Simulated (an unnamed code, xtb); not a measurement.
GFN2-xTB against PBE0-D3(BJ) for C5H4O (SMILES O=C1C=CC=C1), multiplicity 1. Each level is taken at its own relaxed geometries (xtb for GFN2-xTB; the unnamed code for the rest; where no basis is named, def2-TZVP; DFT functionals carry a dispersion term only where D3 is named).

The structure compared is the lowest at PBE0-D3(BJ) among those that both levels reach and that pass the checks made (modes over 15 cm⁻¹, clear bonding, no singlet with degenerate open orbitals and, where defined, T1 under 0.022 for singlets or 0.03 for open shells and <S²> within 0.1 of the pure value). Its geometry at PBE0-D3(BJ):

```xyz
10

O      2.4173     0.0000     0.0000
C      1.2147     0.0000     0.0000
C      0.3094     1.1987     0.0000
C     -0.9436     0.7472     0.0000
C     -0.9436    -0.7472     0.0000
C      0.3094    -1.1987     0.0000
H      0.6656     2.2175     0.0000
H     -1.8473     1.3421     0.0000
H     -1.8473    -1.3421     0.0000
H      0.6656    -2.2176     0.0000
```
Charge 0, spin multiplicity 1.

```json
[
 {"quantity": "shortest C–C bond (Å)", "GFN2-xTB": "1.333", "PBE0-D3(BJ)": "1.332", "GFN2-xTB − PBE0-D3(BJ)": "+0.001"},
 {"quantity": "longest C–C bond (Å)", "GFN2-xTB": "1.498", "PBE0-D3(BJ)": "1.502", "GFN2-xTB − PBE0-D3(BJ)": "-0.004"},
 {"quantity": "mean C–H bond (Å)", "GFN2-xTB": "1.074", "PBE0-D3(BJ)": "1.081", "GFN2-xTB − PBE0-D3(BJ)": "-0.007"},
 {"quantity": "mean O–C bond (Å)", "GFN2-xTB": "1.204", "PBE0-D3(BJ)": "1.203", "GFN2-xTB − PBE0-D3(BJ)": "+0.001"},
 {"quantity": "highest mode (cm⁻¹)", "GFN2-xTB": "3164", "PBE0-D3(BJ)": "3270", "GFN2-xTB − PBE0-D3(BJ)": "-106"},
 {"quantity": "harmonic zero-point energy (kcal/mol)", "GFN2-xTB": "45.18", "PBE0-D3(BJ)": "46.75", "GFN2-xTB − PBE0-D3(BJ)": "-1.58"}
]
```

The ab initio and DFT runs are restricted. Only some starts were tried; other isomers or loose complexes may lie lower. Modes are matched by rank, not by symmetry. 

PBE0-D3(BJ) is itself an approximate functional, so these are differences between two approximations. Differences are taken before rounding.
Bonds are judged by distance (1.2 times the sum of covalent radii, 1.32 for bridging hydrogen, 1.5 where pieces are held stiffly; atoms across a flat four-ring of two O, N, S or halogen bridges, and doubly bridged s-block atoms, are not joined).
